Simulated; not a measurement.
Results of a calculation; reference values are marked as such.
Ir V, 73 electrons, occupied as [Kr] 4d10 4f14 5s2 5p5.5 5d5 6p0.5 (fractional occupations, a model configuration).

Level of theory: scalar-relativistic Kohn-Sham, BLYP, spin-unpolarised, spherical densities, finite nucleus; Fermi nuclear charge, rms radius 5.4032 fm (a radial shooting solver on a logarithmic mesh with Libxc functionals).

Energy parts (eV):
total: -484909.46
kinetic: 538894.48
electron-nucleus: -1199303.88
Hartree: 184894.47
exchange-correlation: -9394.53

Orbitals (lengths in bohr, moments of r in powers of bohr; <r^-3> diverges for s and p1/2; r(90%) holds 90 % of the orbital's charge):
| orbital | occ. | eigenvalue (eV) | <r> | r(90%) | <r^4> | <r^-3> |
|---|---|---|---|---|---|---|
| 1s | 2 | -76160.38 | 0.01744 | 0.0318 | 4.811e-07 | - |
| 2s | 2 | -13367.10 | 0.07362 | 0.114 | 0.00007124 | - |
| 2p | 6 | -11623.45 | 0.06623 | 0.108 | 0.00005699 | 23050 |
| 3s | 2 | -3165.933 | 0.1905 | 0.279 | 0.002592 | - |
| 3p | 6 | -2655.840 | 0.1913 | 0.286 | 0.002822 | 5219 |
| 3d | 10 | -2093.309 | 0.1733 | 0.269 | 0.002172 | 657.7 |
| 4s | 2 | -715.7416 | 0.4234 | 0.607 | 0.05919 | - |
| 4p | 6 | -548.3685 | 0.4505 | 0.654 | 0.07899 | 1239 |
| 4d | 10 | -342.5459 | 0.4783 | 0.715 | 0.1117 | 135.4 |
| 4f | 14 | -113.6714 | 0.5331 | 0.864 | 0.2541 | 25.09 |
| 5s | 2 | -148.3559 | 0.9684 | 1.38 | 1.593 | - |
| 5p | 5.5 | -104.1711 | 1.108 | 1.60 | 2.840 | 208.3 |
| 5d | 5 | -53.0382 | 1.460 | 2.18 | 9.543 | 14.51 |
| 6p | 0.5 | -33.4910 | 2.654 | 3.76 | 86.61 | 35.95 |

The highest occupied level is 6p at -33.491 eV. Summed over all electrons, <r^2> = 35.86 bohr^2, which gives a Langevin (diamagnetic) susceptibility term of -28.4 x 10^-6 cm^3/mol. The electron density at the nucleus is 1.949e+06 e/bohr^3 (large components only).

The run behind this needed 0.22 s of wall time on one thread (processor not recorded).
